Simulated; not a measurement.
Question: Name a neutral molecule of Al, C, Si and H with size of the dipole moment (B3LYP/def2-TZVPP) between 0.85 and 1.15 D and HOMO energy (PBE/def2-TZVPP) between -6.20 and -5.90 eV (PBE0-D4/def2-TZVP geometry).

Answer: `C[CH]([AlH2])[AlH][SiH3]` (1.14 D, -6.01 eV); `CC[SiH2][AlH2]` (0.93 D, -6.17 eV); `C[CH2][AlH][SiH3]` (1.10 D, -6.10 eV); `C[SiH](C)[AlH2]` (1.04 D, -5.93 eV); `[CH3][AlH][SiH2][AlH2]` (0.87 D, -5.97 eV). Other molecules can fit too; these were computed, each in one conformer that needn't be the lowest.

B3LYP here is the variant with VWN-RPA as its local correlation; programs differ in this.

Wall-clock time of a run on species here: PBE0-D4/def2-TZVP vibrational analysis, 3.6 min. It ran on 4 threads (processor not recorded). Development build of the program.
